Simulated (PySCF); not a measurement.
Compound: ethoxyacetic acid, C4H8O3.
Structure used (PBE0-D3(BJ)/def2-SVP), in Å, numbered top down from 1:
```xyz
15
C4H8O3 angstrom
C     -2.177    0.776   -0.528
C     -1.047   -0.116   -0.082
O     -0.083   -0.164   -1.105
C      1.041   -0.909   -0.800
C      2.039   -0.259    0.143
O      2.960   -0.851    0.639
O      1.813    1.042    0.338
H     -2.969    0.810    0.235
H     -1.811    1.799   -0.700
H     -2.612    0.405   -1.468
H     -1.416   -1.141    0.133
H     -0.600    0.271    0.854
H      0.802   -1.902   -0.370
H      1.588   -1.096   -1.739
H      2.512    1.349    0.936
```

Computed with PySCF at CAM-B3LYP/def2-SVPD, non-relativistic, on one gas-phase PBE0-D3(BJ)/def2-SVP geometry that isn't relaxed in the solvent. The solvent is an IEF-PCM continuum (cavity from Bondi-type radii × 1.2), and excitations are vertical TDDFT with non-equilibrium linear response and a frozen core. Specific hydrogen bonds and non-electrostatic terms are outside this model.

```
run  E − E(gas) (kJ/mol)  HOMO (eV)  HOMO–LUMO gap (eV)  dipole (D)  lowest singlet (eV)  static polarisability (au)
gas                 0.00      -9.16               10.07        1.64                 5.79                        62.1
  P               -35.88      -9.13               10.16        2.00                 5.91                        79.7
  Q               -14.36      -9.13               10.14        1.79                 5.84                        68.3
```

**Question.** The runs were made in cyclohexane and methanol. Which run belongs to which solvent?

**Answer.** P = methanol, Q = cyclohexane. The dielectric constants are 2.017 (cyclohexane), 32.61 (methanol), and the energy falls further as ε rises. The optical constants n² used for the excitations are 2.04, 1.77 in the same order. In this model the ground state sees the solvent through ε alone.

**Question.** How constant is the ratio of the lowering to (ε − 1)/(2ε + 1)?

**Answer.** 
| solvent | (ε − 1)/(2ε + 1) | E − E(gas) (kJ/mol) | ratio (kJ/mol) | polarisation term (kJ/mol) |
| --- | --- | --- | --- | --- |
| cyclohexane | 0.202 | -14.36 | -71.1 | -15.08 |
| methanol | 0.477 | -35.88 | -75.2 | -40.70 |

The ratio changes by +5.8 % in size from cyclohexane to methanol. The polarisation term is half the interaction of the solute with the induced surface charges.

Timing: 3 timed runs behind this (TDDFT CAM-B3LYP/def2-SVPD; inputs of 15 atoms) needed 94 s to 2.1 min of wall time each, on one thread (processor not recorded).
